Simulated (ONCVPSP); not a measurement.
## PBEsol ONCV dataset for plutonium (Pu), scalar-relativistic all-electron reference.

ONCVPSP 4.0.1 input, shortened (lines: element, Z, core and valence counts, functional; n l f; lmax; l rc ep ncon nbas qcut; lloc lpopt rc5 dvloc0; l nproj debl; icmod fcfact rcfact), PBEsol, scalar-relativistic:

```
  Pu 94.00   12    5  -116133      upf
    1    0    2.00
    2    0    2.00
    2    1    6.00
    3    0    2.00
    3    1    6.00
    3    2   10.00
    4    0    2.00
    4    1    6.00
    4    2   10.00
    4    3   14.00
    5    0    2.00
    5    1    6.00
    5    2   10.00
    5    3    6.00
    6    0    2.00
    6    1    6.00
    7    0    2.00
    3
    0    2.35    0.00    4    9    4.70
    1    2.10    0.00    5    8    7.30
    2    1.40    0.00    4    8   13.00
    3    1.20    0.00    4    6   10.40
    4    5    1.15    6.00
    0    2    0.60
    1    3    3.50
    2    2    4.00
    3    1    1.60
    3    5.50    1.75
```

All-electron outer shells of the reference configuration (PBEsol, scalar-relativistic, ld1.x):

```tsv
shell	level (eV)	outermost node (bohr)	outermost maximum (bohr)
5d	-105.93	0.41	0.76
6s	-49.08	0.75	1.29
6p	-22.41	0.85	1.56
7s	-3.88	1.69	3.47
5f	-2.00	0.42	0.99
6d	-1.34	1.03	2.48
7p	-0.93	2.18	5.11
```

**Question.** Is a potential produced?

**Answer.** No. ONCVPSP 4.0.1 stopped with "ERROR pspot: first pseudo wave function has node, program will stop": the optimised pseudo-wave of the first projector has a node, so the radial equation cannot be inverted for a potential. It happened in the p channel.

The ONCVPSP run behind this lasted 0.7 s of wall time on one thread (processor not recorded).
